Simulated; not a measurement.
Relaxation path of [trisilane]+ (intended: bonds 8 H–Si, 2 Si–Si) (all coordinates scaled by 1.25). Level of theory: PBE-D3(BJ)/def2-TZVP, unrestricted as run.

```xyz
11

Si     2.2971     0.8953    -0.0520
Si     0.2274    -1.1280    -0.1283
Si    -2.4604    -0.0859     0.1440
H      4.0069     0.2661    -0.2218
H      2.0674     2.1248    -1.3899
H      2.2481     1.8301     1.5222
H      0.5414    -2.3902     1.1750
H      0.3638    -2.1006    -1.6856
H     -2.8412     1.1125    -1.1876
H     -2.6604     0.8178     1.7245
H     -3.7900    -1.3419     0.0995
```
Charge +1, spin multiplicity 2.

Energy above the end point at the optimiser's evaluations (trial steps that it rejected included):

```
evaluation  kcal/mol
----------  --------
1             148.82
2              52.57
3              29.36
4              17.00
5               9.62
6               4.34
7               1.48
8               0.77
9               0.57
10              0.15
11              0.03
12              0.00
13              0.00
14              0.00
```

Distances along the way (Å):

| evaluation | Si2–Si3 | Si1–Si2 | Si2–H7 |
|---|---|---|---|
| 1 | 2.90 | 2.90 | 1.84 |
| 3 | 2.97 | 2.97 | 1.50 |
| 6 | 2.54 | 2.54 | 1.50 |
| 8 | 2.43 | 2.43 | 1.49 |
| 11 | 2.44 | 2.44 | 1.49 |
| 14 | 2.45 | 2.45 | 1.49 |

Outcome: the intended bonds are there; first-order saddle, 69i cm⁻¹ (C2v). The symmetry of the start probably held the run here. Following the imaginary mode down leads 0.18 kcal/mol lower, to a minimum (same bonds; C2). <S²> = 0.75.
